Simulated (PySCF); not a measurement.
Cl3Y (SMILES [Cl][Y]([Cl])[Cl]), singlet, geometry from GFN2-xTB (such geometries of metal compounds can be far from the true shape) (core potentials on Y).

Here is a job for PySCF.
```python
from pyscf import gto, scf

mol = gto.M(
    atom='''
Y     0.23273299    0.60598762    0.37640734
Cl    1.71306890   -0.82911873   -0.86829729
Cl   -0.87640660   -1.25795858    1.42317771
Cl   -1.37057916    0.69687040   -1.41840315
''',
    basis='def2-sv(p)',
    ecp={'Y': 'def2-sv(p)'},
    verbose=4,
)

mf = scf.RHF(mol)
mf.kernel()
```

Q: What does this run give for the HOMO energy, Mulliken (on the basis functions themselves) charges in atom order, nuclear repulsion energy, dipole moment, HOMO-LUMO gap, total energy?

A: 
```
Property                                                                                              Result
------------------------------------------------------------------  ----------------------------------------
HOMO energy                                                                                        -11.19 eV
Mulliken (on the basis functions themselves) charges in atom order  Y1 1.34, Cl2 -0.45, Cl3 -0.45, Cl4 -0.45
nuclear repulsion energy                                                                         254.9421 Eh
dipole moment                                                                                         9.99 D
HOMO-LUMO gap                                                                                        9.96 eV
total energy                                                                                   -1416.1882 Eh
```
